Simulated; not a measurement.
`[CH3][Al]([OH])[AlH2]` + `C=CCO` → `C=CC[O][AlH2]` + `[CH3][AlH][OH]`  (cleavage of the Al–Al bond)

Isolated molecules relaxed with PBE0-D4/def2-TZVP; ΔE leaves out vibrations. CCSD(T)/CBS adds triple-zeta CCSD(T) − MP2 to the extrapolated MP2 energy (def2 sets, frozen cores). DFT in def2-TZVPP. One conformer a species, not always the lowest.

`[CH3][Al]([OH])[AlH2]`:

```xyz
10

C    -0.307    1.866    0.080
Al   -0.431   -0.064   -0.173
O    -1.922   -0.606   -0.807
Al    1.453   -1.777    0.372
H    -1.232    2.368   -0.214
H    -0.101    2.118    1.126
H     0.513    2.292   -0.509
H    -2.124   -1.523   -0.980
H     1.566   -2.506    1.789
H     2.586   -2.169   -0.684
```

`C=CCO`:

Cartesian coordinates in Å:
```
C -0.388 1.492 0.197
C 0.426 0.446 0.226
C -0.035 -0.973 0.208
O 0.511 -1.698 -0.877
H -1.466 1.366 0.172
H -0.013 2.509 0.206
H 1.504 0.591 0.242
H -1.133 -1.009 0.205
H 0.308 -1.495 1.107
H 0.287 -1.227 -1.685
```

`C=CC[O][AlH2]`:

Z-matrix (Å, degrees):
```
C
C 1 1.493
O 1 1.404 2 110.8
H 1 1.098 2 109.5 3 -119.0
H 1 1.099 2 109.4 3 123.7
C 2 1.325 1 124.2 3 -126.2
H 2 1.088 1 115.4 3 53.5
Al 3 1.690 1 132.0 2 102.6
H 6 1.084 2 121.8 1 -179.3
H 6 1.086 2 121.3 1 0.4
H 8 1.585 3 118.7 1 6.5
H 8 1.577 3 116.2 1 -174.8
```

`[CH3][AlH][OH]`:

```xyz
8

C     0.517   -0.621   -0.976
Al   -0.518    0.409    0.302
O     0.096    0.550    1.882
H    -0.046   -1.494   -1.324
H     1.457   -0.975   -0.549
H     0.749   -0.028   -1.867
H    -1.898    1.122   -0.035
H    -0.358    1.037    2.567
```

```csv
level,ΔE (kJ/mol),difference from CCSD(T)/CBS
PBE-D4,-119.5,19.4
r2SCAN-D4,-140.3,-1.4
PBE0-D4,-122.9,16.0
ωB97M-V,-149.9,-11.0
B2PLYP,-147.0,-8.1
PBE,-117.3,21.6
HF/def2-TZVPP,-149.0,-10.1
MP2/def2-TZVPP,-151.4,-12.5
SCS-MP2/def2-TZVPP,-150.6,-11.7
CCSD/def2-TZVPP,-139.7,-0.8
CCSD(T)/def2-TZVPP,-138.7,0.2
HF/def2-QZVPP,-150.6,-11.7
MP2/def2-QZVPP,-152.1,-13.2
SCS-MP2/def2-QZVPP,-151.3,-12.4
HF/CBS(def2),-150.8,-11.9
CCSD/CBS(def2),-139.9,-1.0
CCSD(T)/CBS,-138.9,0
```

Largest T1 diagnostic among the species: 0.013.

From PBE to PBE0 (25 % exact exchange), in def2-TZVPP and without D4, ΔE moves by −3.8 kJ/mol. The D4 term adds −3.4 kJ/mol with B3LYP and −1.8 kJ/mol with PBE0; it sums over pairs of atoms, weighted by their polarisabilities, and B3LYP, whose exchange is more repulsive, gets the larger term.

B3LYP here is the variant with VWN-RPA as its local correlation; programs differ in this.

CCSD(T)/CBS has its own doubt, a few kJ/mol and more with outer-core shells, so smaller differences from it don't rank the levels.

Wall-clock times of runs on species here (8 to 12 atoms): PBE-D4/def2-TZVPP single point (4 runs), 1.4 to 3.6 s each; r2SCAN-D4/def2-TZVPP single point (4 runs), 2.6 to 6.5 s each; B97M-V/def2-TZVPP single point (3 runs), 4.9 to 13 s each; MP2/def2-QZVPP single point (4 runs), 18 to 26 s each; PBE0-D4/def2-TZVP relaxation (4 runs), 12 s to 3.6 min each; PBE0-D4/def2-TZVP vibrational analysis (3 runs), 60 s to 2.6 min each. They ran on 2 to 4 threads of Arm Neoverse V1 or Arm Neoverse V2 (where recorded). Some hosts were shared with other jobs. The program was a development build.
